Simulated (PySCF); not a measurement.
PySCF input file for C₄H₁₀OSi, SMILES [SiH2](C(CC)=O)C, HF/def2-TZVP. Coordinates come from a PBE0-D3(BJ)/def2-SVP optimisation. The geometry has at least one imaginary mode, so it is a saddle point at that level. The structure was generated by enumeration, and PubChem lists no compound with its InChIKey, so it may never have been made. One conformer was computed; it need not be the lowest.

```python
import numpy as np
from pyscf import gto, scf, dft, lo
from pyscf.data import radii
from pyscf.prop.polarizability import rks as pol

mol = gto.M(
    atom='''
    C     0.13199220   -2.93242129    0.00000000
    C    -0.68401013   -1.65511168   -0.00000000
    C     0.14849268   -0.39328536    0.00000000
    O     1.36068267   -0.42587423    0.00000000
    Si   -0.72040330    1.34566900   -0.00000000
    C     0.62592541    2.64170417   -0.00000000
    H     0.78461391   -2.98047646    0.88362005
    H    -0.51812701   -3.81909966    0.00000000
    H     0.78461391   -2.98047646   -0.88362006
    H    -1.35969057   -1.59672638    0.87392807
    H    -1.35969058   -1.59672638   -0.87392807
    H    -1.60398776    1.44084616    1.20658416
    H    -1.60398777    1.44084616   -1.20658414
    H     1.26374151    2.51612422   -0.88763234
    H     0.21455666    3.66187732   -0.00000000
    H     1.26374151    2.51612422    0.88763234
    ''',
    basis='def2-TZVP',
    charge=0,
    spin=0,
    symmetry=True,
    max_memory=1600,
    verbose=4,
)
mf = scf.RHF(mol).density_fit(auxbasis='def2-universal-jkfit')
mf.conv_tol = 1e-10
mf.max_cycle = 100
mf.kernel()
mf.analyze()

# [left out here: the lines that compute and print the populations, bond orders and multipoles]
```

Program output:

```
PySCF version 2.14.0

[INPUT] verbose = 4
[INPUT] num. atoms = 16
[INPUT] num. electrons = 56
[INPUT] charge = 0
[INPUT] spin (= nelec alpha-beta = 2S) = 0
[INPUT] symmetry True subgroup None
[INPUT] Mole.unit = angstrom
[INPUT] Symbol           X                Y                Z      unit          X                Y                Z       unit  Magmom
[INPUT]  1 C      0.131992200000  -2.932421290000   0.000000000000 AA    0.249429108579  -5.541473119944   0.000000000000 Bohr   0.0
[INPUT]  2 C     -0.684010130000  -1.655111680000   0.000000000000 AA   -1.292591812128  -3.127707780769   0.000000000000 Bohr   0.0
[INPUT]  3 C      0.148492680000  -0.393285360000   0.000000000000 AA    0.280610496703  -0.743201619201   0.000000000000 Bohr   0.0
[INPUT]  4 O      1.360682670000  -0.425874230000   0.000000000000 AA    2.571317588742  -0.804785658210   0.000000000000 Bohr   0.0
[INPUT]  5 Si    -0.720403300000   1.345669000000   0.000000000000 AA   -1.361364936233   2.542945864317   0.000000000000 Bohr   0.0
[INPUT]  6 C      0.625925410000   2.641704170000   0.000000000000 AA    1.182827599306   4.992097383421   0.000000000000 Bohr   0.0
[INPUT]  7 H      0.784613910000  -2.980476460000   0.883620050000 AA    1.482705403424  -5.632284230113   1.669799892674 Bohr   0.0
[INPUT]  8 H     -0.518127010000  -3.819099660000   0.000000000000 AA   -0.979118146640  -7.217052399820   0.000000000000 Bohr   0.0
[INPUT]  9 H      0.784613910000  -2.980476460000  -0.883620060000 AA    1.482705403424  -5.632284230113  -1.669799911572 Bohr   0.0
[INPUT] 10 H     -1.359690570000  -1.596726380000   0.873928070000 AA   -2.569442791454  -3.017375554068   1.651484704870 Bohr   0.0
[INPUT] 11 H     -1.359690580000  -1.596726380000  -0.873928070000 AA   -2.569442810351  -3.017375554068  -1.651484704870 Bohr   0.0
[INPUT] 12 H     -1.603987760000   1.440846160000   1.206584160000 AA   -3.031097573555   2.722804630031   2.280113608638 Bohr   0.0
[INPUT] 13 H     -1.603987770000   1.440846160000  -1.206584140000 AA   -3.031097592452   2.722804630031  -2.280113570844 Bohr   0.0
[INPUT] 14 H      1.263741510000   2.516124220000  -0.887632340000 AA    2.388125346144   4.754785671185  -1.677382021907 Bohr   0.0
[INPUT] 15 H      0.214556660000   3.661877320000   0.000000000000 AA    0.405453325601   6.919945236556   0.000000000000 Bohr   0.0
[INPUT] 16 H      1.263741510000   2.516124220000   0.887632340000 AA    2.388125346144   4.754785671185   1.677382021907 Bohr   0.0

nuclear repulsion = 290.210539070827
point group symmetry = Cs
symmetry origin: [-2.36215763e-09 -2.02470631e-09  3.37451091e-10]
symmetry axis x: [ 1.00000000e+00 -7.50894551e-10 -5.71136226e-10]
symmetry axis y: [-7.50894551e-10 -1.00000000e+00 -2.96472241e-10]
symmetry axis z: [ 5.71136226e-10 -2.96472231e-10  1.00000000e+00]
num. orbitals of irrep A' = 164
num. orbitals of irrep A" = 88
number of shells = 108
number of NR pGTOs = 373
number of NR cGTOs = 252
basis = def2-TZVP
ecp = {}


[settings echo left out]
init E= -521.762144774494
HOMO (A') = -0.241514660328946  LUMO (A") = -0.0113351689941332  gap/eV = 6.26350
cycle= 1 E= -521.033384382752  delta_E= 0.729  |g|= 0.755  |ddm|= 2.77
HOMO (A') = -0.310610439925007  LUMO (A") = 0.0822835508416588  gap/eV = 10.69119
cycle= 2 E= -521.11301665375  delta_E= -0.0796  |g|= 0.634  |ddm|= 0.909
HOMO (A') = -0.37098134823875  LUMO (A") = 0.102071755919404  gap/eV = 12.87243
cycle= 3 E= -521.185268295992  delta_E= -0.0723  |g|= 0.08  |ddm|= 0.494
HOMO (A') = -0.369348093603293  LUMO (A") = 0.119344897839091  gap/eV = 13.29801
cycle= 4 E= -521.188365973291  delta_E= -0.0031  |g|= 0.0198  |ddm|= 0.132
HOMO (A') = -0.376022857630332  LUMO (A") = 0.116238013401208  gap/eV = 13.39510
cycle= 5 E= -521.188593098541  delta_E= -0.000227  |g|= 0.00867  |ddm|= 0.0516
HOMO (A') = -0.375844259162683  LUMO (A") = 0.11766683582272  gap/eV = 13.42912
cycle= 6 E= -521.188648741345  delta_E= -5.56e-05  |g|= 0.00382  |ddm|= 0.0263
HOMO (A') = -0.376781638966115  LUMO (A") = 0.117550583091758  gap/eV = 13.45146
cycle= 7 E= -521.188657467958  delta_E= -8.73e-06  |g|= 0.00131  |ddm|= 0.0105
HOMO (A') = -0.37687480660955  LUMO (A") = 0.117667445097682  gap/eV = 13.45718
cycle= 8 E= -521.188658641958  delta_E= -1.17e-06  |g|= 0.000268  |ddm|= 0.0032
HOMO (A') = -0.376875595640314  LUMO (A") = 0.117661956642411  gap/eV = 13.45705
cycle= 9 E= -521.188658696131  delta_E= -5.42e-08  |g|= 6.65e-05  |ddm|= 0.000588
HOMO (A') = -0.37687671189822  LUMO (A") = 0.117655775582231  gap/eV = 13.45691
cycle= 10 E= -521.188658699087  delta_E= -2.96e-09  |g|= 1.85e-05  |ddm|= 0.000177
HOMO (A') = -0.376876956088189  LUMO (A") = 0.11765572115712  gap/eV = 13.45692
cycle= 11 E= -521.188658699257  delta_E= -1.7e-10  |g|= 4.66e-06  |ddm|= 4.01e-05
HOMO (A') = -0.376876746683507  LUMO (A") = 0.117655779359592  gap/eV = 13.45692
cycle= 12 E= -521.18865869927  delta_E= -1.23e-11  |g|= 1.49e-06  |ddm|= 9.99e-06
[...]
pop of  3 O 3px           0.00149
pop of  3 O 3py           0.00838
pop of  3 O 3pz           0.00091
pop of  3 O 4px           0.00015
pop of  3 O 4py           0.00131
pop of  3 O 4pz           0.00061
pop of  3 O 3dxy          0.00220
pop of  3 O 3dyz          0.00001
pop of  3 O 3dz^2         0.00232
pop of  3 O 3dxz          0.00433
pop of  3 O 3dx2-y2       0.00719
pop of  3 O 4dxy          0.00016
pop of  3 O 4dyz          0.00000
pop of  3 O 4dz^2         0.00013
pop of  3 O 4dxz          0.00008
pop of  3 O 4dx2-y2       0.00031
pop of  3 O 4f-3          0.00018
pop of  3 O 4f-2          0.00000
pop of  3 O 4f-1          0.00000
pop of  3 O 4f+0          0.00004
pop of  3 O 4f+1          0.00019
pop of  3 O 4f+2          0.00012
pop of  3 O 4f+3          0.00048
pop of  4 Si 1s           2.00000
pop of  4 Si 2s           1.99991
pop of  4 Si 3s           1.00641
pop of  4 Si 4s           0.00294
pop of  4 Si 5s           0.00007
pop of  4 Si 2px          1.99999
pop of  4 Si 2py          1.99999
pop of  4 Si 2pz          1.99999
pop of  4 Si 3px          0.71994
pop of  4 Si 3py          0.66431
pop of  4 Si 3pz          0.78849
pop of  4 Si 4px          0.00884
pop of  4 Si 4py          0.00709
pop of  4 Si 4pz          0.00747
pop of  4 Si 5px          0.00071
pop of  4 Si 5py          0.00108
pop of  4 Si 5pz          0.00022
pop of  4 Si 6px          0.00001
pop of  4 Si 6py          0.00001
pop of  4 Si 6pz          0.00000
pop of  4 Si 3dxy         0.00971
pop of  4 Si 3dyz         0.00033
pop of  4 Si 3dz^2        0.00890
pop of  4 Si 3dxz         0.01360
pop of  4 Si 3dx2-y2      0.00612
pop of  4 Si 4dxy         0.00247
pop of  4 Si 4dyz         0.00032
pop of  4 Si 4dz^2        0.00162
pop of  4 Si 4dxz         0.00301
pop of  4 Si 4dx2-y2      0.00207
pop of  4 Si 4f-3         0.00067
pop of  4 Si 4f-2         0.00005
pop of  4 Si 4f-1         0.00008
pop of  4 Si 4f+0         0.00012
pop of  4 Si 4f+1         0.00122
pop of  4 Si 4f+2         0.00035
pop of  4 Si 4f+3         0.00072
pop of  5 C 1s            1.99999
pop of  5 C 2s            1.07304
pop of  5 C 3s            0.00148
pop of  5 C 4s            0.00357
pop of  5 C 5s            0.00018
pop of  5 C 2px           1.17481
pop of  5 C 2py           1.16178
pop of  5 C 2pz           1.12374
pop of  5 C 3px           0.00161
pop of  5 C 3py           0.00263
pop of  5 C 3pz           0.00154
pop of  5 C 4px           0.00119
pop of  5 C 4py           0.00116
pop of  5 C 4pz           0.00053
pop of  5 C 3dxy          0.00323
pop of  5 C 3dyz          0.00078
pop of  5 C 3dz^2         0.00243
pop of  5 C 3dxz          0.00143
pop of  5 C 3dx2-y2       0.00031
pop of  5 C 4dxy          0.00013
pop of  5 C 4dyz          0.00021
pop of  5 C 4dz^2         0.00009
pop of  5 C 4dxz          0.00055
pop of  5 C 4dx2-y2       0.00066
pop of  5 C 4f-3          0.00031
pop of  5 C 4f-2          0.00003
pop of  5 C 4f-1          0.00011
pop of  5 C 4f+0          0.00002
pop of  5 C 4f+1          0.00146
pop of  5 C 4f+2          0.00003
pop of  5 C 4f+3          0.00064
pop of  6 H 1s            0.89051
pop of  6 H 2s            0.00459
pop of  6 H 3s            0.00188
pop of  6 H 2px           0.00057
pop of  6 H 2py           0.00003
pop of  6 H 2pz           0.00072
pop of  7 H 1s            0.90158
pop of  7 H 2s            0.00423
pop of  7 H 3s            0.00169
pop of  7 H 2px           0.00037
pop of  7 H 2py           0.00097
pop of  7 H 2pz           0.00001
pop of  8 H 1s            0.89051
pop of  8 H 2s            0.00459
pop of  8 H 3s            0.00188
pop of  8 H 2px           0.00057
pop of  8 H 2py           0.00003
pop of  8 H 2pz           0.00072
pop of  9 H 1s            0.89430
pop of  9 H 2s            0.00409
pop of  9 H 3s            0.00181
pop of  9 H 2px           0.00057
pop of  9 H 2py           0.00005
pop of  9 H 2pz           0.00077
pop of  10 H 1s           0.89430
pop of  10 H 2s           0.00409
pop of  10 H 3s           0.00181
pop of  10 H 2px          0.00057
pop of  10 H 2py          0.00005
pop of  10 H 2pz          0.00077
pop of  11 H 1s           1.13591
pop of  11 H 2s           0.00259
pop of  11 H 3s           0.00096
pop of  11 H 2px          0.00172
pop of  11 H 2py          0.00010
pop of  11 H 2pz          0.00324
pop of  12 H 1s           1.13591
pop of  12 H 2s           0.00259
pop of  12 H 3s           0.00096
pop of  12 H 2px          0.00172
pop of  12 H 2py          0.00010
pop of  12 H 2pz          0.00324
pop of  13 H 1s           0.87428
pop of  13 H 2s           0.00438
pop of  13 H 3s           0.00181
pop of  13 H 2px          0.00053
pop of  13 H 2py          0.00004
pop of  13 H 2pz          0.00065
pop of  14 H 1s           0.88428
pop of  14 H 2s           0.00395
pop of  14 H 3s           0.00165
pop of  14 H 2px          0.00013
pop of  14 H 2py          0.00110
pop of  14 H 2pz          0.00000
pop of  15 H 1s           0.87428
pop of  15 H 2s           0.00438
pop of  15 H 3s           0.00181
pop of  15 H 2px          0.00053
pop of  15 H 2py          0.00004
pop of  15 H 2pz          0.00065
 [note: PySCF takes these on meta-Lowdin orbitals]
 ** Mulliken atomic charges  **
charge of    0C =     -0.27349
charge of    1C =     -0.19278
charge of    2C =      0.22065
charge of    3O =     -0.48367
charge of    4Si =      0.74115
charge of    5C =     -0.55968
charge of    6H =      0.10170
charge of    7H =      0.09116
charge of    8H =      0.10170
charge of    9H =      0.09841
charge of   10H =      0.09841
charge of   11H =     -0.14453
charge of   12H =     -0.14453
charge of   13H =      0.11832
charge of   14H =      0.10888
charge of   15H =      0.11832
Dipole moment(X, Y, Z, Debye): -2.16019,  0.22905, -0.00000
Mulliken charges [-0.2805 -0.1637  0.1372 -0.431   0.4025 -0.4859  0.1083  0.1093  0.1083
  0.1066  0.1066 -0.0521 -0.0521  0.1318  0.1228  0.1318] spin [0. 0. 0. 0. 0. 0. 0. 0. 0. 0. 0. 0. 0. 0. 0. 0.]
lowdin charges [-0.283  -0.2751 -0.3683  0.0685  0.3833 -0.4401  0.1189  0.1114  0.1189
  0.1417  0.1417 -0.046  -0.046   0.1276  0.119   0.1276] spin [0. 0. 0. 0. 0. 0. 0. 0. 0. 0. 0. 0. 0. 0. 0. 0.]
meta_lowdin charges [-0.2735 -0.1928  0.2207 -0.4837  0.7411 -0.5597  0.1017  0.0912  0.1017
  0.0984  0.0984 -0.1445 -0.1445  0.1183  0.1089  0.1183] spin [0. 0. 0. 0. 0. 0. 0. 0. 0. 0. 0. 0. 0. 0. 0. 0.]
IAO charges [-0.3553 -0.2587  0.1857 -0.4857  0.9023 -0.6939  0.1307  0.1196  0.1307
  0.1266  0.1266 -0.179  -0.179   0.1465  0.1365  0.1465] spin [0. 0. 0. 0. 0. 0. 0. 0. 0. 0. 0. 0. 0. 0. 0. 0.]
bond order C1-C2: Mayer 0.979, Wiberg (Lowdin) 1.280
bond order C1-C3: Mayer -0.012, Wiberg (Lowdin) 0.143
bond order C2-C3: Mayer 0.949, Wiberg (Lowdin) 1.228
bond order C2-O4: Mayer -0.044, Wiberg (Lowdin) 0.164
bond order C3-O4: Mayer 1.923, Wiberg (Lowdin) 2.650
bond order C2-Si5: Mayer -0.032, Wiberg (Lowdin) 0.122
bond order C3-Si5: Mayer 0.929, Wiberg (Lowdin) 0.965
bond order O4-Si5: Mayer 0.022, Wiberg (Lowdin) 0.171
bond order Si5-C6: Mayer 0.995, Wiberg (Lowdin) 1.218
bond order C1-H7: Mayer 0.981, Wiberg (Lowdin) 0.907
bond order C1-H8: Mayer 0.990, Wiberg (Lowdin) 0.911
bond order C1-H9: Mayer 0.981, Wiberg (Lowdin) 0.907
bond order C2-H10: Mayer 0.966, Wiberg (Lowdin) 0.835
bond order C2-H11: Mayer 0.966, Wiberg (Lowdin) 0.835
bond order Si5-H12: Mayer 0.975, Wiberg (Lowdin) 0.925
bond order Si5-H13: Mayer 0.975, Wiberg (Lowdin) 0.925
bond order C6-H14: Mayer 0.957, Wiberg (Lowdin) 0.903
bond order C6-H15: Mayer 0.959, Wiberg (Lowdin) 0.911
bond order C6-H16: Mayer 0.957, Wiberg (Lowdin) 0.903
dipole / D [-2.1602  0.2291 -0.    ] traceless quadrupole (Buckingham) / D A [[-6.6606  3.4781 -0.    ]
 [ 3.4781  5.0287  0.    ]
 [-0.      0.      1.6318]]
ESP charges [-0.3935  0.2119  0.3639 -0.5134  0.5683 -0.5958  0.1065  0.0915  0.1065
 -0.0333 -0.0333 -0.1701 -0.1701  0.1522  0.1566  0.1522]
Isotropic polarizability 72.6622436563
Polarizability anisotropy 19.080604283
```

The run converged.

Cost: very roughly 40 core-seconds.
